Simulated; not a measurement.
The flerovium ion Fl65+, 49 electrons, occupied as [Kr] 4d10 4f3 (not the ground configuration).

Method: Dirac Kohn-Sham, PBE, spin-unpolarised, spherical densities, finite nucleus; open shells are shared between the two j in proportion to 2j + 1; Fermi nuclear charge, rms radius 6.1 fm (estimated from 0.836 A^(1/3) + 0.57 fm); computed with a radial shooting solver on a logarithmic mesh with Libxc functionals.

Energy parts (hartree):
part                        energy
total                  -46390.8543
kinetic                 68991.3555
electron-nucleus      -123658.6137
Hartree                  8848.9212
exchange-correlation     -572.5173

Orbitals (lengths in bohr, moments of r in powers of bohr; r(max) is where P^2 peaks):
| orbital | occ. | eigenvalue (hartree) | <1/r> | <r^4> | <r> | r(max) |
|---|---|---|---|---|---|---|
| 1s1/2 | 2 | -7518.700 | 194.8 | 5.566e-08 | 0.009487 | 0.005021 |
| 2s1/2 | 2 | -1647.633 | 52.60 | 6.564e-06 | 0.03885 | 0.03342 |
| 2p1/2 | 2 | -1612.881 | 53.64 | 3.353e-06 | 0.02991 | 0.02143 |
| 2p3/2 | 4 | -1171.056 | 29.39 | 0.00001078 | 0.04367 | 0.03384 |
| 3s1/2 | 2 | -538.7439 | 18.43 | 0.0002319 | 0.1028 | 0.09637 |
| 3p1/2 | 2 | -521.2551 | 18.57 | 0.0001846 | 0.09469 | 0.08730 |
| 3p3/2 | 4 | -412.5009 | 12.14 | 0.0004176 | 0.1185 | 0.1109 |
| 3d3/2 | 4 | -384.8568 | 12.00 | 0.0002480 | 0.1008 | 0.08366 |
| 3d5/2 | 6 | -366.6005 | 11.09 | 0.0003031 | 0.1072 | 0.08933 |
| 4s1/2 | 2 | -237.7739 | 8.224 | 0.003709 | 0.2126 | 0.2089 |
| 4p1/2 | 2 | -229.3365 | 8.201 | 0.003465 | 0.2070 | 0.2025 |
| 4p3/2 | 4 | -194.1986 | 5.989 | 0.006493 | 0.2441 | 0.2413 |
| 4d3/2 | 4 | -181.2501 | 5.851 | 0.005655 | 0.2321 | 0.2256 |
| 4d5/2 | 6 | -175.2925 | 5.522 | 0.006509 | 0.2412 | 0.2350 |
| 4f5/2 | 1.28571 | -159.8508 | 5.337 | 0.004327 | 0.2156 | 0.1865 |
| 4f7/2 | 1.71429 | -157.9163 | 5.216 | 0.004608 | 0.2198 | 0.1903 |
| 5s1/2 | 0 | -131.8785 | 4.427 | 0.03338 | 0.3748 | 0.3837 |
| 5p1/2 | 0 | -127.7341 | 4.393 | 0.03333 | 0.3728 | 0.3815 |
| 5p3/2 | 0 | -113.0940 | 3.476 | 0.05395 | 0.4220 | 0.4366 |

The highest occupied level is 4f7/2 at -4297.1 eV. The density falls to 0.001 e/bohr^3 at r = 0.71 bohr. The electron density at the nucleus is 4.182e+07 e/bohr^3.

Run time: the run behind this needed 0.13 s of wall time on one thread (processor not recorded).
